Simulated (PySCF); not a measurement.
A series of related molecules.

All values: PBE0/pcSseg-1 (PySCF) at GFN2-xTB geometries, gas phase, one conformer each.

(1) Rank by the highest IAO charge on any atom, lowest value first.
A. `C(/C(OC(=O)C)=C)=C\C=C`
B. `C=C/C=C/C(=C)N([SiH3])[SiH3]`
C. `C=C/C=C/C(=C)F`
D. `C=C/C=C/C(=C)C#CC`
E. `C=C/C=C/C(=C)CC(F)(F)F`

(2) Rank by the lowest IAO charge on any atom, highest value first.
A. `C=C/C=C/C(=C)N([SiH3])[SiH3]`
B. `C=C/C=C/C(=C)CC(F)(F)F`
C. `C=C/C=C/C(=C)C#CC`
D. `C=C/C=C/C(=C)F`
E. `C=C/C=C/C(=C)OC(C)=O`

Results:

(1) D (+0.173 e), C (+0.300 e), A (+0.532 e), B (+0.739 e), E (+0.810 e).

(2) B (-0.312 e), D (-0.378 e), C (-0.435 e), E (-0.476 e), A (-0.765 e).

All values together:

```tsv
SMILES	formula	μ (D)	HOMO (eV)	LUMO (eV)	lowest IAO charge (e)	highest IAO charge (e)	lowest Hirshfeld charge (e)	highest Hirshfeld charge (e)
C=C/C=C/C(=C)F	C6H7F	1.51	-6.49	-1.63	-0.378 (C)	+0.300 (C)	-0.128 (C)	+0.086 (C)
C=C/C=C/C(=C)CC(F)(F)F	C8H9F3	2.19	-6.46	-1.62	-0.312 (C)	+0.810 (C)	-0.105 (F)	+0.261 (C)
C=C/C=C/C(=C)C#CC	C9H10	0.82	-6.18	-1.47	-0.435 (C)	+0.173 (H)	-0.096 (C)	+0.061 (H)
C=C/C=C/C(=C)N([SiH3])[SiH3]	C6H13NSi2	0.39	-6.26	-1.44	-0.765 (N)	+0.739 (Si)	-0.246 (N)	+0.346 (Si)
C=C/C=C/C(=C)OC(C)=O	C8H10O2	1.91	-6.38	-1.53	-0.476 (C)	+0.532 (C)	-0.248 (O)	+0.225 (C)
```

Conformers: `[CH2:1]=[CH:2]/[CH:3]=[CH:4]/[C:5](=[CH2:6])[F:7]` with C1–C2–C3–C4 180°, C3–C4–C5–C6 180°; `[CH2:1]=[CH:2]/[CH:3]=[CH:4]/[C:5](=[CH2:6])[CH2:7][C:8]([F:9])([F:10])[F:11]` with C1–C2–C3–C4 180°, C3–C4–C5–C6 178°, C4–C5–C7–C8 87°; `[CH2:1]=[CH:2]/[CH:3]=[CH:4]/[C:5](=[CH2:6])[C:7]#[C:8][CH3:9]` with C1–C2–C3–C4 180°, C3–C4–C5–C6 180°; `[CH2:1]=[CH:2]/[CH:3]=[CH:4]/[C:5](=[CH2:6])[N:7]([SiH3:8])[SiH3:9]` with C1–C2–C3–C4 -178°, C3–C4–C5–C6 -166°; `[CH2:1]=[CH:2]/[CH:3]=[CH:4]/[C:5](=[CH2:6])[O:7][C:8]([CH3:9])=[O:10]` with C1–C2–C3–C4 179°, C3–C4–C5–C6 -179°, C4–C5–O7–C8 -140°, C5–O7–C8–C9 180°.

Run times: 5 timed runs behind this (PBE0/pcSseg-1 NMR shielding; inputs of 14 to 22 atoms) took 29 to 99 s of wall time each (median 81 s), on one thread of Arm Neoverse N1. The hosts were shared with other jobs, which can slow a run.
